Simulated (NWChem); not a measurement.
```csv
,SMILES,formula,geometry optimised at
A,FC1(F)OC1(F)F,C2F4O,B3LYP/6-31G* (spherical d)
B,[NH2][Sn]([OH])([Cl])[Cl],SnNH3OCl2,PBE0/def2-SVP
C,[Se](S)I,HSeSI,PBE0/def2-SVP
D,OBS,BH3SO,B3LYP/6-31G* (spherical d)
```

Rank by dipole moment, lowest first, as NWChem gives it at LRC-wPBEh/def2-SVP; def2 core potentials past Kr. Flexible species stand in one conformer each, which need not be the lowest.

A (0.68 D), C (1.35 D), B (1.63 D), D (2.34 D)
